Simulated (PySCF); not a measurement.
A PySCF script (with the pyscf-properties extension) for the NMR shieldings of `O(CC)B(N)B(C)C`, C4H13B2NO, on a GFN2-xTB geometry:

```python
import basis_set_exchange as bse
import numpy as np
from pyscf import gto, dft
from pyscf.prop import nmr

atoms = """
C     3.050697    0.197595   -0.759178
C     2.300425   -0.001141    0.557015
O     0.954669    0.396214    0.467505
B    -0.052615   -0.356697   -0.073563
N     0.202015   -1.639961   -0.607335
B    -1.618150    0.274895   -0.069248
C    -1.953343    1.647335   -0.777267
C    -2.826712   -0.489473    0.610938
H     3.011486    1.244026   -1.050296
H     2.594154   -0.392796   -1.549703
H     4.090866   -0.099423   -0.645763
H     2.376183   -1.050256    0.876233
H     2.757473    0.622365    1.335288
H    -0.525922   -2.227907   -0.969000
H     1.106076   -2.080459   -0.642870
H    -1.509204    2.443453   -0.178870
H    -1.497877    1.737163   -1.761807
H    -3.015447    1.866448   -0.872449
H    -2.536067   -1.231963    1.350517
H    -3.365133   -1.022739   -0.174912
H    -3.552495    0.180263    1.069036
"""
names = dict.fromkeys(["C", "O", "B", "N", "H"], "pcSseg-1")
basis = {el: gto.basis.parse(bse.get_basis(n, elements=[el], fmt="nwchem")) for el, n in names.items()}
mol = gto.M(atom=atoms, basis=basis, charge=0, verbose=0)
mf = dft.RKS(mol, xc="PBE0")
mf.grids.level = 2
mf.grids.alignment = dft.numint.BLKSIZE   # the property module wants whole blocks of grid points
mf.conv_tol = 1e-9
mf.kernel()

calc = nmr.RKS(mf)   # GIAO
C = mf.mo_coeff
Co = C[:, mf.mo_occ > 0]
resp = mf.gen_response(singlet=True, hermi=2)
def vind(x):   # induced exchange potential for any number of trial vectors
    d = np.einsum("pi,xij,qj->xpq", C, 2 * x.reshape(-1, C.shape[1], Co.shape[1]), Co, optimize=True)
    return np.einsum("xpq,pi,qj->xij", resp(d - d.transpose(0, 2, 1)), C, Co, optimize=True).ravel()
mo1, _ = nmr.rhf.solve_mo1(calc, with_cphf=vind)
sigma = calc.kernel(mo1)
for i, s in enumerate(sigma):   # ppm
    w = np.linalg.eigvalsh((s + s.T) / 2)
    print("%2d %-2s iso %8.1f  s11 %8.1f  s22 %8.1f  s33 %8.1f" % (i, mol.atom_pure_symbol(i), w.mean(), *w))
```

Q: Give the expected output.

A: 
```
 0 C  iso    167.7  s11    148.1  s22    169.7  s33    185.4
 1 C  iso    125.7  s11     92.4  s22    118.9  s33    165.9
 2 O  iso    209.3  s11    110.6  s22    168.1  s33    349.2
 3 B  iso     69.2  s11     38.1  s22     60.5  s33    109.1
 4 N  iso    190.7  s11    119.8  s22    221.1  s33    231.3
 5 B  iso     -0.2  s11    -75.2  s22    -57.5  s33    132.2
 6 C  iso    166.7  s11    142.1  s22    175.3  s33    182.6
 7 C  iso    166.5  s11    143.3  s22    173.1  s33    183.3
 8 H  iso     30.3  s11     26.8  s22     28.3  s33     35.9
 9 H  iso     30.3  s11     25.9  s22     31.0  s33     34.0
10 H  iso     30.9  s11     27.0  s22     27.8  s33     37.8
11 H  iso     27.6  s11     23.7  s22     27.6  s33     31.6
12 H  iso     27.5  s11     22.4  s22     27.3  s33     32.8
13 H  iso     29.2  s11     23.8  s22     27.2  s33     36.4
14 H  iso     28.9  s11     22.9  s22     27.5  s33     36.1
15 H  iso     30.7  s11     26.3  s22     30.3  s33     35.6
16 H  iso     30.4  s11     26.6  s22     30.1  s33     34.5
17 H  iso     30.6  s11     27.3  s22     29.8  s33     34.7
18 H  iso     30.2  s11     26.4  s22     30.0  s33     34.2
19 H  iso     31.2  s11     27.4  s22     30.1  s33     36.0
20 H  iso     30.4  s11     26.9  s22     29.5  s33     35.0
```

These numbers come from an equivalent density-fitted implementation of the same equations, which agrees with the script to about 0.01 ppm for H and up to a few tenths of a ppm for heavy atoms, so last digits may differ.

Size and cost of the density-fitted run: 201 basis functions, 65 s wall time on 1 thread of an Arm Neoverse N1, shared host; peak memory 0.89 GiB.
